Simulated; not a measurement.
Species: Hs. Configuration: [Rn] 5f14 6d6 7s2 (the NIST ground configuration). Method: Dirac Kohn-Sham, PBE, spin-unpolarised, spherical densities, finite nucleus; open shells fill j = l - 1/2 first; Fermi nuclear charge, rms radius 5.97 fm (estimated from 0.836 A^(1/3) + 0.57 fm); computed with a radial shooting solver on a logarithmic mesh with Libxc functionals.

Normalised radial functions P(r) = r R(r) (large component), r in bohr:

r,5f5/2
0.0006463,0.0000
0.001053,0.0000
0.001715,0.0000
0.002772,0.0000
0.004516,0.0000
0.007356,0.0002
0.01198,0.0010
0.01952,0.0051
0.0318,0.0238
0.05181,0.0958
0.0844,0.2993
0.1375,0.6188
0.224,0.5880
0.3649,-0.3243
0.5944,-1.2080
0.9683,-0.9361
1.577,-0.3089
2.57,-0.0433
4.186,-0.0019
6.819,0.0000
11.11,0.0000

5f5/2: eigenvalue -44.126 eV, 1 radial node at r = 0.318 bohr, <r> = 0.794 bohr, 90 % of the charge inside 1.21 bohr.

Timing: the calculation behind this took 0.25 s (wall time) on one thread (processor not recorded).
